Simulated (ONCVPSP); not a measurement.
**Scattering properties, ONCV potential for holmium**

Ho (Z = 67), optimised norm-conserving Vanderbilt (ONCV), made with ONCVPSP 4.0.1 (PW91, scalar-relativistic). Core [Kr] 4d10, reference 4f11 5s2 5p6 6s1 6p1. Waves: 5s+6s: rc 2.00 bohr, ncon 4, nbas 7, qcut 4.6 1/bohr, 2 projectors; 5p+6p: rc 2.25 bohr, ncon 4, nbas 8, qcut 5.4 1/bohr, 2 projectors; d scattering state at 0.21 Ha: rc 1.70 bohr, ncon 3, nbas 6, qcut 4.7 1/bohr, 1 projector; 4f: rc 0.85 bohr, ncon 4, nbas 8, qcut 21.5 1/bohr, 2 projectors, debl 3.6 Ha. Local part: polynomial inside 0.75 bohr (lpopt 1, dvloc0 0 Ha). Core correction: Teter function, fcfact 5.25, rcfact 1.55.

In the d channel the program set the typed energies aside and used 0.050 Ha.

The phase is arctan(r·R′/R) of the radial function R(r), unwrapped; energies in Ha, scanned from -3 to 5 Ha. A pole is an energy at which the radial function vanishes at the test radius. The pseudo phase is shifted by a multiple of π to meet the all-electron one at the reference energy, and phase errors are pseudo minus all-electron; the curves can meet again beyond the range given. Levels narrower than the energy grid can be missing from the lists of poles. Where the grid stepped over a known ghost or core level, its pole and its step of π were put in at the level’s energy.

Question: For each channel, where are the poles, and over which energies does the pseudopotential scatter like the atom?

Answer:

| channel | radius (bohr) | reference energy (Ha) | poles, all-electron | poles, pseudo | unbroken range about the reference energy with phases within 0.05 rad | phase error 1 Ha above the reference energy (rad) |
| --- | --- | --- | --- | --- | --- | --- |
| s | 2.03 | -0.17 | -1.58, 4.76 | -1.58, 4.49 | the whole range | -0.002 |
| p | 2.29 | -0.07 | -0.69, 4.08 | -0.69, -0.48, 4.08 | above -0.5 | +0.005 |
| d | 1.73 | 0.05 | 2.66 | 1.88, 4.02 | below 1.6 | -0.018 |
| f | 0.86 | -0.17 | 2.94 | 2.94 | the whole range | +0.000 |

Note: ghosts flagged at negative energy: s at -226.4 eV, p at -13.0 eV; GHOST(+) flagged for d at 69.1 eV. A true bound ghost makes a file unfit for plane-wave use.

Phases in the s channel:

```json
{"E (Ha)": "-2.98", "all-electron": "1.116", "pseudo": "1.116"}
{"E (Ha)": "-2.76", "all-electron": "1.004", "pseudo": "1.004"}
{"E (Ha)": "-2.54", "all-electron": "0.762", "pseudo": "0.762"}
{"E (Ha)": "-2.32", "all-electron": "0.077", "pseudo": "0.077"}
{"E (Ha)": "-2.10", "all-electron": "-0.947", "pseudo": "-0.947"}
{"E (Ha)": "-1.88", "all-electron": "-1.363", "pseudo": "-1.363"}
{"E (Ha)": "-1.66", "all-electron": "-1.532", "pseudo": "-1.532"}
{"E (Ha)": "-1.44", "all-electron": "-1.626", "pseudo": "-1.626"}
{"E (Ha)": "-1.22", "all-electron": "-1.692", "pseudo": "-1.692"}
{"E (Ha)": "-1.00", "all-electron": "-1.746", "pseudo": "-1.746"}
{"E (Ha)": "-0.78", "all-electron": "-1.797", "pseudo": "-1.797"}
{"E (Ha)": "-0.56", "all-electron": "-1.850", "pseudo": "-1.850"}
{"E (Ha)": "-0.34", "all-electron": "-1.911", "pseudo": "-1.911"}
{"E (Ha)": "-0.12", "all-electron": "-1.985", "pseudo": "-1.985"}
{"E (Ha)": "0.10", "all-electron": "-2.084", "pseudo": "-2.084"}
{"E (Ha)": "0.32", "all-electron": "-2.226", "pseudo": "-2.226"}
{"E (Ha)": "0.54", "all-electron": "-2.443", "pseudo": "-2.444"}
{"E (Ha)": "0.76", "all-electron": "-2.783", "pseudo": "-2.784"}
{"E (Ha)": "0.98", "all-electron": "-3.242", "pseudo": "-3.245"}
{"E (Ha)": "1.20", "all-electron": "-3.680", "pseudo": "-3.684"}
{"E (Ha)": "1.42", "all-electron": "-3.985", "pseudo": "-3.990"}
{"E (Ha)": "1.64", "all-electron": "-4.178", "pseudo": "-4.183"}
{"E (Ha)": "1.86", "all-electron": "-4.303", "pseudo": "-4.308"}
{"E (Ha)": "2.08", "all-electron": "-4.390", "pseudo": "-4.394"}
{"E (Ha)": "2.30", "all-electron": "-4.453", "pseudo": "-4.457"}
{"E (Ha)": "2.52", "all-electron": "-4.501", "pseudo": "-4.505"}
{"E (Ha)": "2.74", "all-electron": "-4.538", "pseudo": "-4.544"}
{"E (Ha)": "2.96", "all-electron": "-4.569", "pseudo": "-4.575"}
{"E (Ha)": "3.18", "all-electron": "-4.595", "pseudo": "-4.601"}
{"E (Ha)": "3.40", "all-electron": "-4.617", "pseudo": "-4.624"}
{"E (Ha)": "3.62", "all-electron": "-4.636", "pseudo": "-4.645"}
{"E (Ha)": "3.84", "all-electron": "-4.654", "pseudo": "-4.663"}
{"E (Ha)": "4.06", "all-electron": "-4.669", "pseudo": "-4.681"}
{"E (Ha)": "4.28", "all-electron": "-4.684", "pseudo": "-4.697"}
{"E (Ha)": "4.50", "all-electron": "-4.697", "pseudo": "-4.713"}
{"E (Ha)": "4.72", "all-electron": "-4.710", "pseudo": "-4.730"}
{"E (Ha)": "4.94", "all-electron": "-4.723", "pseudo": "-4.747"}
```

Time and hardware: the ONCVPSP run behind this took 8.8 s on one thread (processor not recorded).
